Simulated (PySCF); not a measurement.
## Does the structure fit the spectrum?

A compound C$_{4}$H$_{6}$F$_{2}$O$_{2}$Si gives the data below (simulated from a calculation) and was assigned the structure `CC([SiH2]OC=O)=C(F)F`.

13C{1H} NMR (computed): δ 196.4 (CH), 181.4 (C), 99.4 (C), 55.7 (CH3).

1H NMR (500 MHz, computed): δ 10.27 (m, 1H), 5.18 (s, 2H), 4.09 (s, 3H).

Computed data (PySCF): GFN2-xTB structure, shielding tensors at PBE0/pcSseg-1 (GIAO). One averaged value for each set of equivalent atoms, non-relativistic, no solvent model, a single conformation.

δ = σ(ref) − σ, references computed at the same level: TMS for 1H (σref 31.72), 13C (σref 186.93).

(1) Compare with the shifts computed for the proposed structure, pairing carbons in order of shift.

(2) Which isomer fits?

Answers

(1) Mapped SMILES: `[CH3:1][C:2]([SiH2:3][O:4][CH:5]=[O:6])=[C:7]([F:8])[F:9]`; H(Xn) means a hydrogen on atom n.

```
atom  computed for proposal  given list  difference
  C7                  167.8       196.4       -28.6
  C5                  165.8       181.4       -15.6
  C2                   80.3        99.4       -19.1
  C1                   12.3        55.7       -43.4
```

The rms difference is 28.8 ppm and the largest -43.4 ppm at C1 (allylic methyl carbon). The carbon types in order of shift don't match either: C, CH, C, CH3 for the proposal against CH, C, C, CH3 in the data. The proposal doesn't fit.

(2) `InChI=1S/C4H6F2O2Si/c1-8-9-3(2-7)4(5)6/h2H,9H2,1H3`.

- Carbon types of the structure: 2 × C, 1 × CH, 1 × CH3, leaving 2 H on heteroatoms.
- δC 196.4: aldehyde carbonyl carbon; low-lying n→π* states of the double bond to the heteroatom give a large paramagnetic term (-253 ppm).
- δC 181.4: β carbon of a C=C–C=O unit; conjugation with the carbonyl draws π density from the β position.
- δC 99.4: α carbon of a C=C–C=O unit.
- δH 10.27: hydrogen on an aldehyde carbonyl carbon; the C=O anisotropy and electron withdrawal place aldehyde protons far downfield.

The data come from this structure; uniqueness wasn't tested.

Splittings by 19F in the carbon and heteronuclear signals aren't shown, as no couplings were computed. Shifts are as computed. Against solution values, carbons near 30 ppm lie about +3 ppm off and those near 130 ppm about +5 ppm. Of 1211 compounds with measured shifts, 218 miss one by over three times the rms of a fit or turn the order of signals round; such compounds aren't used in these exercises. No couplings were computed; multiplicities are counted from neighbouring protons, with m where these are inequivalent, close in shift, in a saturated or five-membered ring or joined by F or P, and br s for small geminal =CH2 splittings.

Of two timed runs behind this (PBE0/pcSseg-1 NMR shielding; inputs of 15 atoms), the shorter needed 46 s of wall time and the longer 51 s, on one thread of Arm Neoverse N1 (where recorded). Some hosts were shared with other jobs.
